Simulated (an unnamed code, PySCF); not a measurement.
Gas-phase reaction 2 R1 → P1, each structure at its B3LYP-D3(BJ)/def2-TZVP stationary point, reached from a drawn start (curvature not checked).
R1: N2 (SMILES N#N), charge 0, multiplicity 1.
P1, N4 (SMILES N#N.N#N) (charge 0, multiplicity 1):
```xyz
4

N      0.00000     0.54542    -1.79997
N      0.00000    -0.54542    -1.79997
N     -0.54542     0.00000     1.79997
N      0.54542     0.00000     1.79997
```

P less R. No zero-point or thermal terms. One arrangement of each flexible species, with no search for the lowest. No counterpoise correction.

Frozen-core correlation throughout. CBS: X⁻³ extrapolation of the correlation energy, Hartree–Fock from the larger set.

The values were computed with the unnamed code with Gaussian orbitals; PySCF for the D3/D4 terms. No computed number here is a measurement.

Problem. Give the reaction energy at the level BLYP-D4/def2-TZVPPD.

Solution. -0.2 kcal/mol

Problem. Predict the reaction energy from BLYP-D3(BJ)/def2-TZVPPD.

Solution. -0.2 kcal/mol

Problem. Predict the reaction energy from CCSD(T)/CBS(aug-cc-pVTZ, aug-cc-pVQZ).

Solution. -0.3 kcal/mol
